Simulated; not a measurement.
System: C₃H₈S, charge 0, singlet. C3H8S (propane-2-thiol, SMILES CC(C)S).
B3LYP-D3(BJ)/def2-TZVP minimum from the program:
```xyz
12

C      0.1420     1.5627    -0.5871
C     -0.3138     0.3858     0.2672
C     -1.6555    -0.1760    -0.1875
S      0.9755    -0.9220     0.3763
H     -0.6067     2.3594    -0.5665
H      0.2733     1.2546    -1.6269
H      1.0893     1.9665    -0.2320
H     -0.3980     0.7119     1.3072
H     -1.5891    -0.5469    -1.2129
H     -1.9766    -0.9991     0.4495
H     -2.4217     0.6037    -0.1630
H      0.9854    -1.2329    -0.9319
```

Wanted: enthalpy of formation at 298 K (by atomisation, with harmonic B3LYP-D3(BJ) thermal terms and the atoms' measured values of the G2/97 table; no spin-orbit terms), in kcal/mol. UHF or UKS for unpaired electrons; spin-orbit terms are left out. CBS(X,Y): correlation extrapolated as X^-3, Hartree-Fock from the larger set. A bracket is a step between two methods taken in the basis named. The functionals are non-relativistic, so their misses hold any scalar relativity. Double hybrids freeze cores in their MP2 part. '+ core + X2C': CCSD(T) terms for core correlation (cc-pwCVTZ, 1s frozen past Ne) and scalar relativity (cc-pVTZ-DK). Where a partner has so few electrons that a lower coupled-cluster level is exact, that level stands in.

Measured: -18.2 kcal/mol, -76.2 kJ/mol (CRC Handbook, as tabulated in the package chemicals); atomic spin-orbit terms, which the calculations lack, would raise the computed values.

Question: What does PBE/def2-TZVPD give here, and how do the other levels compare?

Answer: PBE gives -28.6 kcal/mol, 10.4 kcal/mol below it. Errors of the others: r2SCAN/def2-TZVPD 0.7; B3LYP/def2-TZVPD 10.0; wB97M-V/def2-TZVPD -2.0; B2PLYP/def2-TZVPD 16.2; CCSD(T)/CBS(cc-pV(T+d)Z,cc-pV(Q+d)Z) + core + X2C -2.4; CCSD(T)/CBS(cc-pV(T+d)Z,cc-pV(Q+d)Z) + [CCSDT(Q) - CCSD(T)]/cc-pV(D+d)Z + core + X2C -2.9 kcal/mol. Nearer than PBE: r2SCAN/def2-TZVPD, B3LYP/def2-TZVPD, wB97M-V/def2-TZVPD, CCSD(T)/CBS(cc-pV(T+d)Z,cc-pV(Q+d)Z) + core + X2C, CCSD(T)/CBS(cc-pV(T+d)Z,cc-pV(Q+d)Z) + [CCSDT(Q) - CCSD(T)]/cc-pV(D+d)Z + core + X2C. The highest level lies 2.9 kcal/mol below the tabulated value, which was not checked at its source; the omitted atomic spin-orbit terms would close part of that gap.
